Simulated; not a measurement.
Born–Oppenheimer molecular dynamics of CH₄ISi (7 atoms, charge 1, multiplicity 1). It starts from a relaxed structure.

All numbers below come from RKS B3LYP-D4/def2-SVP.

| Property | Result |
| --- | --- |
| ensemble | NVT, Nosé–Hoover chain |
| time step | 2.5 fs |
| steps asked | 40 |
| set temperature | 200 K |
| thermostat | time constant 100 fs, chain length 3 (defaults) |
| seed | 270673 |

Frames 2.5 fs apart, positions in Å, forces in eV/Å.

Velocities at 0.0 fs (Å/ps):

```
Si 2.07 -0.97 -0.16
C 2.62 -2.54 3.53
I -0.54 0.45 -0.38
H 2.14 -1.48 -6.56
H -9.32 8.98 17.36
H 8.65 -2.53 19.89
H -22.72 -4.28 -20.24
```

```xyz
7
Properties=species:S:1:pos:R:3:forces:R:3 time_fs=0.0 energy_less_start_eV=0.000 T=200
Si -0.729 0.530 -0.183 -0.01 0.01 0.01
C 0.787 -0.617 0.067 0.00 0.00 0.00
I 1.818 -0.919 1.738 0.00 0.00 0.00
H -1.758 -0.421 -0.688 0.00 0.00 0.00
H -0.247 1.445 -1.255 0.00 0.00 0.00
H -1.044 1.179 1.107 0.00 0.00 -0.01
H 1.173 -1.198 -0.787 0.01 -0.01 0.00
7
Properties=species:S:1:pos:R:3:forces:R:3 time_fs=2.5 energy_less_start_eV=0.051 T=140
Si -0.724 0.528 -0.183 -0.30 0.02 1.03
C 0.794 -0.623 0.076 -0.16 -0.28 -1.11
I 1.816 -0.918 1.737 0.15 -0.09 0.08
H -1.752 -0.424 -0.704 0.07 0.07 0.07
H -0.270 1.467 -1.211 0.18 0.24 -0.34
H -1.022 1.172 1.157 0.05 -0.29 -0.61
H 1.116 -1.208 -0.838 0.01 0.33 0.87
7
Properties=species:S:1:pos:R:3:forces:R:3 time_fs=5.0 energy_less_start_eV=0.071 T=103
Si -0.720 0.526 -0.181 -0.20 0.12 1.05
C 0.800 -0.631 0.079 -0.69 0.25 -0.82
I 1.815 -0.916 1.736 0.26 -0.16 0.13
H -1.743 -0.424 -0.716 0.07 0.07 0.08
H -0.283 1.504 -1.188 0.17 0.13 -0.28
H -0.998 1.148 1.170 -0.04 -0.26 -0.57
H 1.061 -1.200 -0.836 0.43 -0.15 0.41
7
Properties=species:S:1:pos:R:3:forces:R:3 time_fs=7.5 energy_less_start_eV=0.089 T=81
Si -0.716 0.524 -0.177 0.17 0.27 0.17
C 0.802 -0.638 0.078 -1.06 0.89 0.02
I 1.814 -0.915 1.735 0.30 -0.18 0.16
H -1.729 -0.419 -0.723 -0.02 0.01 0.03
H -0.285 1.550 -1.182 0.04 -0.24 0.05
H -0.976 1.109 1.149 -0.21 0.05 0.08
H 1.030 -1.201 -0.810 0.77 -0.79 -0.51
7
Properties=species:S:1:pos:R:3:forces:R:3 time_fs=10.0 energy_less_start_eV=0.084 T=86
Si -0.711 0.522 -0.173 0.38 0.29 -0.64
C 0.799 -0.640 0.077 -0.63 0.14 -0.87
I 1.813 -0.915 1.735 0.31 -0.15 0.22
H -1.716 -0.414 -0.729 -0.10 -0.06 -0.02
H -0.286 1.580 -1.173 -0.03 -0.45 0.23
H -0.966 1.072 1.132 -0.34 0.33 0.71
H 1.046 -1.249 -0.815 0.41 -0.09 0.36
7
Properties=species:S:1:pos:R:3:forces:R:3 time_fs=12.5 energy_less_start_eV=0.055 T=129
Si -0.706 0.521 -0.170 0.11 0.32 -0.29
C 0.793 -0.641 0.072 -0.03 -0.55 -1.17
I 1.812 -0.914 1.734 0.24 -0.08 0.23
H -1.709 -0.412 -0.736 -0.10 -0.04 -0.02
H -0.288 1.584 -1.150 0.03 -0.31 0.12
H -0.976 1.055 1.158 -0.23 0.18 0.37
H 1.087 -1.302 -0.798 -0.01 0.49 0.77
7
Properties=species:S:1:pos:R:3:forces:R:3 time_fs=15.0 energy_less_start_eV=0.034 T=152
Si -0.700 0.521 -0.167 -0.43 0.16 0.61
C 0.786 -0.645 0.061 0.18 -0.27 -0.08
I 1.811 -0.913 1.733 0.12 0.00 0.19
H -1.708 -0.412 -0.744 -0.02 0.04 0.02
H -0.288 1.569 -1.120 0.17 0.08 -0.21
H -1.000 1.048 1.207 0.00 -0.13 -0.41
H 1.127 -1.327 -0.735 -0.02 0.11 -0.12
7
Properties=species:S:1:pos:R:3:forces:R:3 time_fs=17.5 energy_less_start_eV=0.085 T=94
Si -0.696 0.521 -0.163 -0.78 -0.05 0.89
C 0.781 -0.651 0.050 0.27 0.10 0.89
I 1.811 -0.912 1.733 0.02 0.08 0.17
H -1.708 -0.410 -0.751 0.04 0.11 0.05
H -0.278 1.558 -1.102 0.24 0.32 -0.37
H -1.025 1.034 1.231 0.14 -0.23 -0.70
H 1.165 -1.345 -0.679 0.06 -0.33 -0.93
7
Properties=species:S:1:pos:R:3:forces:R:3 time_fs=20.0 energy_less_start_eV=0.083 T=84
Si -0.693 0.521 -0.158 -0.66 0.00 0.16
C 0.777 -0.656 0.043 0.94 -0.77 0.30
I 1.810 -0.911 1.732 -0.02 0.12 0.18
H -1.706 -0.402 -0.755 0.03 0.11 0.02
H -0.254 1.567 -1.106 0.12 0.08 -0.11
H -1.041 1.006 1.212 0.12 -0.05 -0.29
H 1.208 -1.383 -0.679 -0.52 0.50 -0.26
7
Properties=species:S:1:pos:R:3:forces:R:3 time_fs=22.5 energy_less_start_eV=0.096 T=73
Si -0.691 0.521 -0.151 -0.21 0.04 -0.96
C 0.777 -0.664 0.037 1.03 -0.88 0.16
I 1.809 -0.910 1.732 -0.03 0.10 0.14
H -1.702 -0.387 -0.758 -0.05 0.03 -0.07
H -0.223 1.581 -1.117 -0.05 -0.26 0.23
H -1.050 0.975 1.177 -0.04 0.27 0.52
H 1.219 -1.391 -0.695 -0.65 0.70 -0.04
7
Properties=species:S:1:pos:R:3:forces:R:3 time_fs=25.0 energy_less_start_eV=0.074 T=105
Si -0.690 0.521 -0.147 0.07 -0.02 -1.17
C 0.783 -0.678 0.033 0.31 0.10 0.86
I 1.809 -0.909 1.732 0.00 0.02 0.04
H -1.700 -0.370 -0.764 -0.11 -0.03 -0.13
H -0.195 1.579 -1.114 -0.11 -0.32 0.33
H -1.062 0.960 1.173 -0.07 0.35 0.71
H 1.191 -1.357 -0.712 -0.09 -0.10 -0.64
7
Properties=species:S:1:pos:R:3:forces:R:3 time_fs=27.5 energy_less_start_eV=0.031 T=161
Si -0.689 0.521 -0.146 -0.14 -0.14 -0.20
C 0.790 -0.691 0.032 -0.08 0.42 0.70
I 1.808 -0.908 1.732 0.06 -0.10 -0.06
H -1.706 -0.354 -0.779 -0.07 -0.01 -0.09
H -0.173 1.558 -1.091 -0.01 -0.05 0.12
H -1.078 0.966 1.210 0.14 0.10 -0.04
H 1.158 -1.329 -0.769 0.11 -0.22 -0.42
```

Of the whole run (100 fs, mean temperature of the second half 111 K): The conserved energy stayed within 2.9 meV per atom of its start (net change 0.94 meV per atom), so the integration is sound. The mean temperature of the second half is 44 % below the set value. A step of 2.5 fs is long for free X–H stretches (periods near 10 fs) and can bias their spread and the temperature. A run of 0.1 ps of so small a system gives no equilibrium averages. Limits of this set-up: the dipole of an ion depends on the origin.

Run time: 93 s on 2 threads of Arm Neoverse N1 (shared host), peak memory 0.15 GiB.
